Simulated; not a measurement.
The numbers below are computed, except where a source is named.
The einsteinium ion Es1.5+, configuration [Rn] 5f10 7s1.5 (fractional occupations, a model configuration).

Code: a radial shooting solver on a logarithmic mesh with Libxc functionals. Model: scalar-relativistic Kohn-Sham, r2SCAN, spin-unpolarised, spherical densities, finite nucleus; meta-GGA in the generalised Kohn-Sham scheme; Fermi nuclear charge, rms radius 5.85 fm (estimated from 0.836 A^(1/3) + 0.57 fm).

Energy parts (hartree):
| part | energy |
|---|---|
| total | -33797.9113 |
| kinetic | 41075.4760 |
| electron-nucleus | -86723.5960 |
| Hartree | 12389.7487 |
| exchange-correlation | -539.5400 |

Orbitals (lengths in bohr, moments of r in powers of bohr; r(max) is where P^2 peaks; r(90%) holds 90 % of the orbital's charge):
orbital	occ.	eigenvalue (hartree)	r(90%)	r(max)
1s	2	-5113.802	0.0228	0.007063
2s	2	-986.0758	0.0802	0.04295
2p	6	-796.3374	0.0799	0.03756
3s	2	-255.7711	0.194	0.1222
3p	6	-203.8322	0.207	0.1268
3d	10	-163.6367	0.195	0.1042
4s	2	-68.65381	0.406	0.2712
4p	6	-51.69269	0.445	0.2933
4d	10	-36.30109	0.471	0.2959
4f	14	-20.66149	0.476	0.2540
5s	2	-16.22456	0.816	0.5544
5p	6	-10.83227	0.930	0.6191
5d	10	-5.57377	1.10	0.6899
5f	10	-0.77479	1.75	0.8396
6s	2	-2.77028	1.80	1.162
6p	6	-1.48458	2.29	1.402
7s	1.5	-0.51439	4.69	2.931

The highest occupied level is 7s at -13.997 eV. The electron density at the nucleus is 1.255e+07 e/bohr^3 (large components only). The density falls to 0.001 e/bohr^3 at r = 4.47 bohr. Summed over all electrons, <r^2> = 67.27 bohr^2, which gives a Langevin (diamagnetic) susceptibility term of -53.3 x 10^-6 cm^3/mol.

Run time: the calculation behind this took 0.21 s of wall time on one thread (processor not recorded).
